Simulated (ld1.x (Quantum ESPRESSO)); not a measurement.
**Logarithmic derivatives: vanadium (V), TM**

```
Element                 : V
Generator               : ld1.x (Quantum ESPRESSO) 7.5
Type                    : norm-conserving Troullier–Martins (Kleinman–Bylander form)
Functional              : PW91
Relativity              : non-relativistic
Frozen core             : [Ne] 3s2
Valence charge          : 11
Reference configuration : 3p6 3d2 4s0 4p0 (charge +3)
Partial waves           : 4s (bound, empty): rc 2.30 bohr; 3p (bound): rc 1.15 bohr; 4f channel at 0.4 Ry: rc 1.85 bohr; 3d (bound): rc 1.95 bohr
Local potential         : the d channel
Core correction         : none
```

The phase is arctan(r·u′/u) with u = r·R(r), unwrapped; energies in Ry, scanned from -8 to 5 Ry. A pole is an energy at which the radial function vanishes at the test radius. The pseudo phase is shifted by a multiple of π to meet the all-electron one at the reference energy, and phase errors are pseudo minus all-electron; the curves can meet again beyond the range given. Levels narrower than the energy grid can be missing from the lists of poles.

```json
{"channel": "s", "radius (bohr)": "2.51", "reference energy (Ry)": "-2.05", "poles, all-electron": "-7.52, 0.32", "poles, pseudo": "-0.06, 3.91", "unbroken range about the reference energy with phases within 0.05 rad": "-7.4 to 0.1", "phase error 1 Ry above the reference energy (rad)": "-0.016"}
{"channel": "p", "radius (bohr)": "2.51", "reference energy (Ry)": "-5.68", "poles, all-electron": "-5.63, 1.25", "poles, pseudo": "-5.63, 1.54", "unbroken range about the reference energy with phases within 0.05 rad": "below -2.4", "phase error 1 Ry above the reference energy (rad)": "+0.003"}
{"channel": "d", "radius (bohr)": "2.51", "reference energy (Ry)": "-2.74", "poles, all-electron": "-2.57, 2.68", "poles, pseudo": "-2.57, 3.81", "unbroken range about the reference energy with phases within 0.05 rad": "below -1.2", "phase error 1 Ry above the reference energy (rad)": "+0.019"}
{"channel": "f", "radius (bohr)": "2.51", "reference energy (Ry)": "0.40", "poles, all-electron": "2.55", "poles, pseudo": "2.48", "unbroken range about the reference energy with phases within 0.05 rad": "below 3.8", "phase error 1 Ry above the reference energy (rad)": "-0.002"}
```

Note: ghost state, extra bound levels that the all-electron valence spectrum of the same l lacks: s at -153.6 eV. A true bound ghost makes a file unfit for plane-wave use.

Phases in the d channel:

```json
{"E (Ry)": "-8.00", "all-electron": "1.411", "pseudo": "1.411"}
{"E (Ry)": "-7.52", "all-electron": "1.404", "pseudo": "1.404"}
{"E (Ry)": "-7.04", "all-electron": "1.396", "pseudo": "1.396"}
{"E (Ry)": "-6.56", "all-electron": "1.387", "pseudo": "1.388"}
{"E (Ry)": "-6.08", "all-electron": "1.377", "pseudo": "1.377"}
{"E (Ry)": "-5.60", "all-electron": "1.364", "pseudo": "1.365"}
{"E (Ry)": "-5.12", "all-electron": "1.348", "pseudo": "1.349"}
{"E (Ry)": "-4.64", "all-electron": "1.327", "pseudo": "1.328"}
{"E (Ry)": "-4.16", "all-electron": "1.296", "pseudo": "1.299"}
{"E (Ry)": "-3.68", "all-electron": "1.244", "pseudo": "1.247"}
{"E (Ry)": "-3.20", "all-electron": "1.091", "pseudo": "1.099"}
{"E (Ry)": "-2.72", "all-electron": "-1.282", "pseudo": "-1.282"}
{"E (Ry)": "-2.24", "all-electron": "-1.758", "pseudo": "-1.749"}
{"E (Ry)": "-1.76", "all-electron": "-1.877", "pseudo": "-1.859"}
{"E (Ry)": "-1.28", "all-electron": "-2.004", "pseudo": "-1.962"}
{"E (Ry)": "-0.80", "all-electron": "-2.229", "pseudo": "-2.118"}
{"E (Ry)": "-0.32", "all-electron": "-2.786", "pseudo": "-2.432"}
{"E (Ry)": "0.16", "all-electron": "-3.769", "pseudo": "-3.143"}
{"E (Ry)": "0.64", "all-electron": "-4.278", "pseudo": "-3.931"}
{"E (Ry)": "1.12", "all-electron": "-4.481", "pseudo": "-4.295"}
{"E (Ry)": "1.60", "all-electron": "-4.586", "pseudo": "-4.462"}
{"E (Ry)": "2.08", "all-electron": "-4.653", "pseudo": "-4.555"}
{"E (Ry)": "2.56", "all-electron": "-4.702", "pseudo": "-4.616"}
{"E (Ry)": "3.04", "all-electron": "-4.743", "pseudo": "-4.660"}
{"E (Ry)": "3.52", "all-electron": "-4.781", "pseudo": "-4.694"}
{"E (Ry)": "4.00", "all-electron": "-4.821", "pseudo": "-4.724"}
{"E (Ry)": "4.48", "all-electron": "-4.868", "pseudo": "-4.751"}
{"E (Ry)": "4.96", "all-electron": "-4.934", "pseudo": "-4.777"}
```

The calculation behind this needed 2.7 s (wall time) on one thread (processor not recorded).
